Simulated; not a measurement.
Born–Oppenheimer molecular dynamics of CH₅F₂NOSi (11 atoms, charge 0, multiplicity 1). It starts at the highest image of a converged band. Of that band: Neighbouring images differ by up to 3.5 eV, so the band resolves the path poorly. A vibrational analysis at the climbing image gives one clearly imaginary mode, 1557i cm⁻¹: a first-order saddle point.

Theory: RKS B3LYP-D4/def2-SVP.

```json
{"ensemble": "NVE (velocity Verlet)", "time step": "0.5 fs", "steps asked": "200", "starting velocities drawn for": "100 K", "seed": "5146"}
```

Frames 0.5 fs apart, positions in Å, forces in eV/Å.

Velocities at 85.0 fs (Å/ps):

```
N 5.61 -4.97 -1.62
C 24.62 18.07 6.38
F -7.95 -6.20 -1.37
O -10.07 -2.49 -1.81
Si 0.20 1.03 -1.77
F 1.10 -1.96 -0.49
H -3.61 -9.42 -13.88
H -9.20 10.06 -5.26
H -83.69 20.37 67.11
H 14.87 -4.35 10.08
H -6.19 1.57 1.66
```

```xyz
11
Properties=species:S:1:pos:R:3:forces:R:3 time_fs=85.0 energy_less_start_eV=-1.411 T=1309
N -0.463 -1.564 0.934 1.51 0.00 -2.44
C 0.528 -0.304 0.756 -5.03 -5.22 7.39
F 1.709 -0.696 1.262 0.91 0.21 0.31
O 0.698 0.106 -0.428 -0.18 2.18 -4.12
Si 0.005 1.431 -1.196 -0.80 -0.07 -1.08
F -1.613 1.333 -1.280 0.10 -0.42 0.22
H -0.048 -2.386 0.522 0.07 -0.51 -0.23
H -1.219 -1.852 1.578 0.88 1.34 0.01
H -0.166 0.078 1.578 1.70 2.46 -0.92
H 0.180 2.736 -0.594 0.52 0.36 0.76
H 0.465 1.460 -2.600 0.31 -0.32 0.10
11
Properties=species:S:1:pos:R:3:forces:R:3 time_fs=85.5 energy_less_start_eV=-1.258 T=1180
N -0.460 -1.567 0.933 1.49 0.07 -2.34
C 0.539 -0.295 0.760 -6.11 -4.99 7.81
F 1.705 -0.699 1.261 1.22 0.26 0.40
O 0.692 0.105 -0.429 -0.06 2.17 -4.02
Si 0.006 1.432 -1.197 -0.83 -0.02 -1.01
F -1.613 1.332 -1.280 0.10 -0.40 0.21
H -0.050 -2.391 0.514 0.03 -0.39 -0.16
H -1.223 -1.845 1.575 0.93 1.29 -0.05
H -0.205 0.091 1.610 2.41 2.00 -1.64
H 0.188 2.734 -0.588 0.50 0.32 0.73
H 0.462 1.460 -2.599 0.33 -0.32 0.06
11
Properties=species:S:1:pos:R:3:forces:R:3 time_fs=86.0 energy_less_start_eV=-1.116 T=1059
N -0.457 -1.569 0.931 1.54 0.17 -2.27
C 0.550 -0.288 0.766 -6.94 -4.83 7.73
F 1.702 -0.702 1.260 1.53 0.29 0.51
O 0.687 0.104 -0.431 0.04 2.11 -3.77
Si 0.006 1.432 -1.198 -0.85 0.05 -0.92
F -1.612 1.331 -1.280 0.09 -0.37 0.21
H -0.051 -2.397 0.507 -0.02 -0.24 -0.07
H -1.224 -1.835 1.572 0.92 1.21 -0.06
H -0.239 0.109 1.639 2.87 1.65 -2.06
H 0.197 2.733 -0.580 0.47 0.26 0.68
H 0.460 1.460 -2.598 0.34 -0.31 0.01
11
Properties=species:S:1:pos:R:3:forces:R:3 time_fs=86.5 energy_less_start_eV=-1.008 T=967
N -0.454 -1.572 0.930 1.63 0.31 -2.22
C 0.559 -0.281 0.773 -7.57 -4.71 7.28
F 1.698 -0.705 1.260 1.86 0.31 0.63
O 0.682 0.104 -0.433 0.12 2.01 -3.37
Si 0.005 1.433 -1.199 -0.85 0.15 -0.81
F -1.612 1.330 -1.280 0.08 -0.34 0.21
H -0.053 -2.404 0.499 -0.07 -0.07 0.02
H -1.223 -1.823 1.570 0.86 1.11 -0.03
H -0.267 0.131 1.662 3.15 1.36 -2.29
H 0.208 2.733 -0.571 0.43 0.17 0.61
H 0.459 1.459 -2.597 0.35 -0.30 -0.03
11
Properties=species:S:1:pos:R:3:forces:R:3 time_fs=87.0 energy_less_start_eV=-0.947 T=914
N -0.450 -1.574 0.927 1.76 0.48 -2.19
C 0.567 -0.275 0.781 -8.09 -4.58 6.60
F 1.695 -0.708 1.260 2.20 0.32 0.76
O 0.677 0.103 -0.436 0.20 1.87 -2.86
Si 0.005 1.433 -1.201 -0.83 0.24 -0.69
F -1.611 1.329 -1.280 0.06 -0.30 0.20
H -0.055 -2.411 0.491 -0.12 0.10 0.12
H -1.220 -1.807 1.567 0.75 0.98 0.04
H -0.286 0.156 1.680 3.32 1.11 -2.41
H 0.219 2.733 -0.560 0.39 0.06 0.53
H 0.459 1.457 -2.596 0.36 -0.28 -0.07
11
Properties=species:S:1:pos:R:3:forces:R:3 time_fs=87.5 energy_less_start_eV=-0.934 T=904
N -0.446 -1.577 0.925 1.90 0.68 -2.17
C 0.573 -0.271 0.791 -8.51 -4.44 5.76
F 1.692 -0.711 1.259 2.52 0.32 0.88
O 0.672 0.104 -0.439 0.28 1.70 -2.28
Si 0.005 1.434 -1.202 -0.78 0.35 -0.56
F -1.611 1.328 -1.280 0.03 -0.27 0.19
H -0.057 -2.418 0.484 -0.17 0.25 0.20
H -1.215 -1.790 1.564 0.61 0.85 0.13
H -0.298 0.183 1.693 3.43 0.86 -2.47
H 0.232 2.733 -0.548 0.33 -0.05 0.43
H 0.459 1.455 -2.595 0.36 -0.25 -0.11
11
Properties=species:S:1:pos:R:3:forces:R:3 time_fs=88.0 energy_less_start_eV=-0.970 T=934
N -0.441 -1.579 0.922 2.03 0.91 -2.12
C 0.577 -0.267 0.802 -8.84 -4.29 4.83
F 1.689 -0.714 1.259 2.82 0.32 1.00
O 0.667 0.104 -0.443 0.35 1.52 -1.67
Si 0.005 1.435 -1.203 -0.71 0.45 -0.43
F -1.610 1.326 -1.280 0.00 -0.23 0.18
H -0.059 -2.424 0.477 -0.19 0.37 0.27
H -1.209 -1.770 1.561 0.44 0.70 0.23
H -0.301 0.213 1.699 3.48 0.63 -2.48
H 0.245 2.733 -0.535 0.27 -0.16 0.33
H 0.461 1.452 -2.595 0.35 -0.23 -0.14
11
Properties=species:S:1:pos:R:3:forces:R:3 time_fs=88.5 energy_less_start_eV=-1.051 T=1004
N -0.437 -1.581 0.919 2.12 1.19 -2.04
C 0.580 -0.264 0.814 -9.08 -4.12 3.87
F 1.687 -0.717 1.259 3.09 0.32 1.11
O 0.662 0.105 -0.447 0.42 1.34 -1.05
Si 0.004 1.435 -1.204 -0.62 0.54 -0.31
F -1.609 1.325 -1.281 -0.03 -0.18 0.17
H -0.062 -2.430 0.471 -0.19 0.46 0.32
H -1.202 -1.749 1.559 0.27 0.56 0.33
H -0.296 0.245 1.700 3.49 0.39 -2.46
H 0.259 2.733 -0.521 0.20 -0.27 0.22
H 0.463 1.448 -2.594 0.34 -0.20 -0.16
11
Properties=species:S:1:pos:R:3:forces:R:3 time_fs=89.0 energy_less_start_eV=-1.174 T=1109
N -0.431 -1.583 0.915 2.15 1.49 -1.89
C 0.581 -0.262 0.827 -9.21 -3.97 2.90
F 1.685 -0.720 1.259 3.31 0.32 1.20
O 0.658 0.105 -0.451 0.48 1.15 -0.46
Si 0.004 1.436 -1.206 -0.52 0.61 -0.19
F -1.609 1.324 -1.281 -0.07 -0.14 0.16
H -0.066 -2.434 0.465 -0.17 0.50 0.34
H -1.194 -1.726 1.558 0.12 0.42 0.40
H -0.283 0.277 1.694 3.46 0.15 -2.40
H 0.273 2.732 -0.507 0.13 -0.37 0.11
H 0.466 1.444 -2.595 0.32 -0.16 -0.16
11
Properties=species:S:1:pos:R:3:forces:R:3 time_fs=89.5 energy_less_start_eV=-1.334 T=1246
N -0.426 -1.584 0.911 2.10 1.84 -1.67
C 0.579 -0.261 0.840 -9.20 -3.83 1.95
F 1.683 -0.723 1.259 3.47 0.34 1.28
O 0.653 0.107 -0.455 0.53 0.97 0.08
Si 0.004 1.437 -1.207 -0.40 0.67 -0.10
F -1.608 1.323 -1.281 -0.12 -0.10 0.15
H -0.070 -2.437 0.461 -0.13 0.49 0.34
H -1.186 -1.703 1.558 0.01 0.28 0.43
H -0.262 0.309 1.683 3.38 -0.09 -2.30
H 0.287 2.730 -0.492 0.06 -0.45 0.01
H 0.470 1.440 -2.595 0.29 -0.12 -0.16
11
Properties=species:S:1:pos:R:3:forces:R:3 time_fs=90.0 energy_less_start_eV=-1.523 T=1408
N -0.420 -1.585 0.907 1.95 2.22 -1.36
C 0.577 -0.260 0.854 -9.02 -3.73 1.00
F 1.682 -0.725 1.259 3.56 0.37 1.33
O 0.648 0.108 -0.459 0.57 0.80 0.56
Si 0.003 1.437 -1.208 -0.26 0.71 -0.02
F -1.608 1.321 -1.281 -0.16 -0.05 0.14
H -0.074 -2.439 0.457 -0.06 0.43 0.31
H -1.178 -1.678 1.559 -0.04 0.15 0.41
H -0.232 0.342 1.667 3.22 -0.31 -2.13
H 0.302 2.727 -0.478 -0.01 -0.52 -0.09
H 0.474 1.435 -2.596 0.26 -0.08 -0.15
11
Properties=species:S:1:pos:R:3:forces:R:3 time_fs=90.5 energy_less_start_eV=-1.730 T=1585
N -0.414 -1.586 0.902 1.71 2.65 -0.96
C 0.572 -0.260 0.868 -8.64 -3.70 0.05
F 1.681 -0.728 1.260 3.57 0.42 1.36
O 0.643 0.109 -0.463 0.59 0.64 0.97
Si 0.003 1.438 -1.210 -0.12 0.72 0.05
F -1.607 1.320 -1.281 -0.21 0.00 0.13
H -0.078 -2.439 0.453 0.02 0.34 0.25
H -1.170 -1.654 1.560 -0.04 0.03 0.34
H -0.195 0.373 1.645 2.96 -0.49 -1.88
H 0.317 2.723 -0.463 -0.08 -0.56 -0.18
H 0.479 1.430 -2.597 0.23 -0.04 -0.13
```

Of the whole run (100 fs, mean temperature of the second half 1485 K): The conserved energy stayed within 2.3 meV per atom of its start (net change 0.094 meV per atom), so there is no drift, though single steps change it by up to 23 meV in the whole system, a sign of fast motions only just resolved. The system heated up, since it started high on the potential surface and ran downhill. A run of 0.1 ps of so small a system gives no equilibrium averages. The orbitals stay closed-shell, which can raise the energy where a bond breaks towards radicals; this wasn't checked here.

Time of the run: 10 min on 2 threads of Arm Neoverse V1, on a shared host, peak memory 0.26 GiB.
